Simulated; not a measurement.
Species: Es-. Configuration: [Rn] 5f12 7s2.

All-electron calculation, scalar-relativistic Kohn-Sham, r2SCAN, spin-polarised, spherical densities, finite nucleus; open shells are filled with parallel spins first (spin-orbit coupling, left out, can overturn this in heavy ions); meta-GGA in the generalised Kohn-Sham scheme; Fermi nuclear charge, rms radius 5.85 fm (estimated from 0.836 A^(1/3) + 0.57 fm); hard spherical wall at 12 bohr. Program: a radial shooting solver on a logarithmic mesh with Libxc functionals.

Energy parts (hartree):
total: -33798.5529
kinetic: 41075.5507
electron-nucleus: -86819.7555
Hartree: 12486.2573
exchange-correlation: -540.6054

Orbitals (lengths in bohr, moments of r in powers of bohr; r(max) is where P^2 peaks):
orbital  occ.  eigenvalue (hartree)    r(max)
1s down     1             -5112.823  0.007063
1s up       1             -5112.823  0.007063
2s down     1             -985.0816   0.04295
2s up       1             -985.0816   0.04295
2p up       3             -795.3438   0.03756
2p down     3             -795.3437   0.03756
3s up       1             -254.7697    0.1222
3s down     1             -254.7542    0.1222
3p up       3             -202.8312    0.1268
3p down     3             -202.8147    0.1268
3d up       5             -162.6340    0.1042
3d down     5             -162.6213    0.1042
4s up       1             -67.64878    0.2712
4s down     1             -67.64181    0.2712
4p up       3             -50.68660    0.2933
4p down     3             -50.68251    0.2933
4d up       5             -35.29550    0.2959
4d down     5             -35.29014    0.2959
4f up       7             -19.65812    0.2540
4f down     7             -19.64570    0.2541
5s up       1             -15.23892    0.5547
5s down     1             -15.19785    0.5543
5p up       3              -9.86107    0.6197
5p down     3              -9.80409    0.6190
5d up       5              -4.61932    0.6910
5d down     5              -4.55183    0.6901
6s up       1              -1.88930     1.169
6s down     1              -1.83790     1.172
6p up       3              -0.65880     1.428
6p down     3              -0.62750     1.436
7s up       1               0.03243     3.875
7s down     1               0.03601     3.901
5f up       7               0.12322    0.8483
5f down     5               0.18066    0.8498

The highest occupied level is 5f down at 4.916 eV. The density falls to 0.001 e/bohr^3 at r = 5.54 bohr. The electron density at the nucleus is 1.255e+07 e/bohr^3 (large components only). Spin moment in Bohr magnetons: 2. Summed over all electrons, <r^2> = 123.8 bohr^2, which gives a Langevin (diamagnetic) susceptibility term of -98.1 x 10^-6 cm^3/mol.

Empty levels of this run are not shown, since the potential may be unsettled where no density lies.

Timing: the run behind this needed 1 s (wall time) on one thread (processor not recorded).
